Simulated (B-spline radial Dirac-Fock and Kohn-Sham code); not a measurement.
# Muonic X-ray lines of ²⁹⁰Fl

Nucleus: ²⁹⁰Fl, Fermi distribution (skin thickness 2.3 fm), rms radius 6.1036 fm (empirical formula).

Input file task.json (cfg lists n, l and occupation; rrms is the nuclear radius in fm):

```json
{"items": [{
  "Z": 114,
  "q": 0,
  "cfg": [[1, 0, 2], [2, 0, 2], [2, 1, 6], [3, 0, 2], [3, 1, 6], [3, 2, 10], [4, 0, 2], [4, 1, 6], [4, 2, 10], [4, 3, 14], [5, 0, 2], [5, 1, 6], [5, 2, 10], [5, 3, 14], [6, 0, 2], [6, 1, 6], [6, 2, 10], [7, 0, 2], [7, 1, 2]],
  "A": 290,
  "rrms": 6.1036,
  "do": "muonic",
  "nuclei": [[290, 290.191875, 6.1036, "empirical formula", "fermi"]]
}]}
```

Launch: `python xray2_run.py task.json out`

These are calculated numbers from a radial finite-basis atomic code; the model is the Dirac equation of a negative muon with reduced mass in the field of a spherical finite nucleus, with the Uehling potential to all orders; nuclear polarisation, deformation, hyperfine structure, self-energy, higher-order vacuum polarisation, relativistic recoil and electron screening are left out. For strongly deformed nuclei the low levels mix with nuclear rotations, which this model lacks.

```tsv
transition	energy (keV)	point nucleus, no QED (keV)
2p3/2 → 1s1/2	7667	37440
2p1/2 → 1s1/2	7322	34520
3p3/2 → 1s1/2	12170	42690
3d5/2 → 2p3/2	4247	5428
3d3/2 → 2p1/2	4449	8171
4f7/2 → 3d5/2	1822	1833
4f5/2 → 3d3/2	1930	1975
5g9/2 → 4f7/2	842.2	837.3
6h11/2 → 5g9/2	454.1	452.0
```

The 2p fine-structure splitting is 345.4 keV, and 2s lies 2566 keV above 2p1/2.
